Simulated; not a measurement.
Rn+, 85 electrons, occupied as [Xe] 4f14 5d9.5 6s2 6p5.5 (fractional occupations, a model configuration).

Method: scalar-relativistic Kohn-Sham, PBEsol, spin-polarised, spherical densities, point nucleus; open shells are filled with parallel spins first (spin-orbit coupling, left out, can overturn this in heavy ions); computed with a radial shooting solver on a logarithmic mesh with Libxc functionals.

Energy parts (eV):
total: -640810.99
kinetic: 735410.69
electron-nucleus: -1607492.58
Hartree: 242510.33
exchange-correlation: -11239.43

Orbitals (lengths in bohr, moments of r in powers of bohr):
orbital  occ.  eigenvalue (eV)       <r^4>
1s up       1        -98633.01   2.778e-07
1s down     1        -98633.00   2.778e-07
2s up       1        -17971.70  0.00003929
2s down     1        -17971.62  0.00003929
2p up       3        -15236.18  0.00003377
2p down     3        -15236.11  0.00003377
3s up       1        -4417.246    0.001398
3s down     1        -4417.204    0.001398
3p up       3        -3644.153    0.001600
3p down     3        -3644.107    0.001600
3d up       5        -2904.977    0.001229
3d down     5        -2904.913    0.001229
4s up       1        -1062.593     0.02955
4s down     1        -1062.510     0.02955
4p up       3        -809.5616     0.04017
4p down     3        -809.4810     0.04016
4d up       5        -532.1575     0.05231
4d down     5        -532.0643     0.05228
4f up       7        -229.7250     0.07179
4f down     7        -229.6174     0.07168
5s up       1        -214.4226      0.6151
5s down     1        -214.0290      0.6145
5p up       3        -140.3100       1.043
5p down     3        -139.8663       1.042
5d up       5         -58.3353       2.679
5d down   4.5         -57.8604       2.680
6s up       1         -32.1425       19.93
6s down     1         -31.7134       20.06
6p up       3         -16.7999       54.89
6p down   2.5         -16.4230       56.11

The highest occupied level is 6p down at -16.423 eV. Spin moment in Bohr magnetons: 1. Summed over all electrons, <r^2> = 65.54 bohr^2, which gives a Langevin (diamagnetic) susceptibility term of -51.9 x 10^-6 cm^3/mol. The density falls to 0.001 e/bohr^3 at r = 4.25 bohr.

Cost: the run behind this needed 0.53 s on one thread (processor not recorded).
